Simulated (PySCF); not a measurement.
## Nuclear quadrupole coupling in 4-bromophenylboronic acid

Compound: 4-bromophenylboronic acid, C₆H₆BBrO₂.
Structure used (PBE0-D3(BJ)/def2-SVP), in Å, numbered top down from 1:
```
atom  x, y, z in Å
O1    -2.453   -1.497    0.190
B2    -1.908   -0.372   -0.357
O3    -2.601    0.513   -1.131
C4    -0.396   -0.080   -0.078
C5     0.215    1.086   -0.561
C6     1.556    1.361   -0.311
C7     2.305    0.450    0.434
Br8    4.125    0.811    0.782
C9     1.731   -0.722    0.927
C10    0.387   -0.974    0.667
H11   -3.381   -1.650   -0.009
H12   -3.529    0.306   -1.271
H13   -0.377    1.796   -1.145
H14    2.023    2.273   -0.689
H15    2.333   -1.423    1.507
H16   -0.070   -1.889    1.053
```

Field gradients from the PBE0/pcSseg-1 density (PySCF, non-relativistic), principal values in atomic units, ordered |Vxx| ≤ |Vyy| ≤ |Vzz|:

```
atom      Vxx      Vyy     Vzz
  O1  -0.5800  -0.8842  1.4643
  B2  -0.0854  -0.2553  0.3407
  O3  -0.5798  -0.8847  1.4645
 Br8  -3.5784  -4.1032  7.6816
```

Q: Find the asymmetry η = (Vxx − Vyy)/Vzz and the couplings χ = eQV/h (234.96 MHz × Q in barn × V in au), with Q(17O) = −0.0256 b, Q(11B) = 0.04059 b, Q(79Br) = 0.313 b.

A: 
```csv
atom,environment,nucleus,η,χzz (MHz),χxx (MHz),χyy (MHz)
O1,boron-bound oxygen,17O,0.21,-8.81,3.49,5.32
B2,three-coordinate boron,11B,0.50,3.249,-0.815,-2.435
O3,boron-bound oxygen,17O,0.21,-8.81,3.49,5.32
Br8,aryl bromine,79Br,0.07,564.9,-263.2,-301.8
```

The tensor is traceless: Vxx + Vyy + Vzz = 0.

Q: What is Vzz at Br8 in SI units (1 au = 9.71736 × 10²¹ V/m²)?

A: 7.6816 au = 74.645 × 10²¹ V/m².

Q: And the gradient at the other heavy atoms, for which no coupling is worked out here?

A: 
```tsv
atom	environment	Vzz (au)	η
C4	substituted aromatic carbon	0.352	0.36
C5	aromatic CH carbon	0.368	0.11
C6	aromatic CH carbon	0.273	0.28
C7	aromatic C–Br carbon	-0.395	0.44
C9	aromatic CH carbon	0.273	0.28
C10	aromatic CH carbon	0.368	0.10
```

Q: What couplings would deuterons (Q(2H) = 0.00286 b) have in place of the hydrogens, at this geometry?

A: 
```tsv
atom	bonded to	bond length (Å)	Vzz (au)	η	χzz (kHz)
H11	O1	0.961	0.4792	0.07	322
H12	O3	0.961	0.4796	0.07	322
H13	C5	1.093	0.2990	0.05	201
H14	C6	1.091	0.3034	0.07	204
H15	C9	1.091	0.3034	0.07	204
H16	C10	1.093	0.2991	0.05	201
```

Isolated species at its PBE0-D3(BJ)/def2-SVP geometry (one conformer only). The calculation is non-relativistic, for bromine too. These gradients aren't converged with respect to the basis.

The run behind these numbers computed NMR shieldings as well. On an AMD EPYC 9R45 with one thread, no GPU, shared host, this took 22 s of wall time and 1.2 GiB of memory at its peak.
